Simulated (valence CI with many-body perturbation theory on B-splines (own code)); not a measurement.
**Hyperfine factors and g values of At46+**

Calculated by configuration interaction combined with many-body perturbation theory (CI+MBPT): three valence electrons over a frozen Dirac-Fock core [Kr], a basis of 7 s, 7 p, 8 d, 6 f, 4 g, 1 h functions for each j, with the one-electron correlation potential Σ1 (screened to all orders), the two-electron term Σ2, the three-electron term Σ3, Breit, model QED; selected single and double excitations, second order for the rest, scaled by the run's own slope (own B-spline code, finite nucleus).

The last digits are not significant, and no measured levels were compared; by estimate large intervals hold to a few tenths of a per cent, small ones and those within an open d or f shell to about a per cent. The list stops below the first excitations out of the core.

A/g_I is the dipole constant over the nuclear g factor μ/I (μ in nuclear magnetons, uniformly magnetised nucleus), B/Q the quadrupole constant per barn. Both hold the static response of the core; the bare values leave it out. Large factors of s and p1/2 electrons are usually good to 5 to 10 %; those of open d and f shells near neutrality can be off by tens of per cent, and small factors of p3/2, d and f electrons come from cancelling terms and can be off by a factor of two or in sign, in half-filled shells by more. B is blank for J = 1/2, where it vanishes, and for nearly pure S terms. Energies count from the lowest level.

Levels are named by their leading jj configuration (3d3/2^4 stands for four electrons in 3d with j = 3/2), which in mixed levels can hold well under half, so a name can repeat and another be missing. Letters in brackets count levels of one name in rising energy.

| Level | E (cm⁻¹) | g | A/g_I (MHz) | A/g_I bare | B/Q (MHz/b) | B/Q bare |
| --- | --- | --- | --- | --- | --- | --- |
| (4d3/2^3) J=3/2 | 0 | 0.732 | 49500 | 48000 | -32900 | -31900 |
| (4d3/2^2 4d5/2) J=5/2 [a] | 280130 | 1.058 | 27500 | 27400 | -17500 | -17000 |
| (4d3/2^2 4d5/2) J=3/2 | 301890 | 1.171 | 21700 | 22000 | -5580 | -5390 |
| (4d3/2^2 4d5/2) J=7/2 | 320750 | 1.038 | 30200 | 30000 | 13900 | 13400 |
| (4d3/2^2 4d5/2) J=9/2 | 321170 | 1.034 | 31200 | 31000 | 36700 | 35400 |
| (4d3/2^2 4d5/2) J=1/2 | 322920 | 1.808 | -24200 | -21400 |  |  |
| (4d3/2^2 4d5/2) J=5/2 [b] | 410540 | 1.231 | 17900 | 18400 | 56100 | 54200 |
| (4d3/2 4d5/2^2) J=7/2 [a] | 594600 | 1.128 | 21600 | 21800 | -5090 | -4980 |
| (4d3/2 4d5/2^2) J=9/2 | 614270 | 1.134 | 23100 | 23200 | 9170 | 8720 |
| (4d3/2 4d5/2^2) J=3/2 [a] | 630150 | 1.110 | 26300 | 26300 | -31700 | -30700 |
| (4d3/2 4d5/2^2) J=1/2 | 641800 | 1.518 | -11400 | -9690 |  |  |
| (4d3/2 4d5/2^2) J=5/2 [a] | 644880 | 1.310 | 6350 | 7220 | 37600 | 36300 |
| (4d3/2 4d5/2^2) J=11/2 | 651070 | 1.085 | 26300 | 26300 | 67400 | 65200 |
| (4d3/2 4d5/2^2) J=5/2 [b] | 680780 | 1.087 | 28300 | 28200 | -13600 | -13100 |
| (4d3/2 4d5/2^2) J=7/2 [b] | 682640 | 1.085 | 27300 | 27200 | 13600 | 13200 |
| (4d3/2 4d5/2^2) J=3/2 [b] | 757980 | 0.872 | 44800 | 43800 | 43900 | 42500 |
| (4d5/2^3) J=9/2 | 927860 | 1.168 | 18500 | 18700 | 4050 | 3920 |
| (4d5/2^3) J=3/2 | 976930 | 1.150 | 19200 | 19400 | 2070 | 1980 |
| (4d5/2^3) J=5/2 | 1016200 | 1.171 | 18500 | 18800 | 3750 | 3630 |

Time and hardware: the calculation behind this took 33 s of wall time on one thread of Intel Xeon at 2.3 GHz. The host was shared with other jobs, which can slow a run.
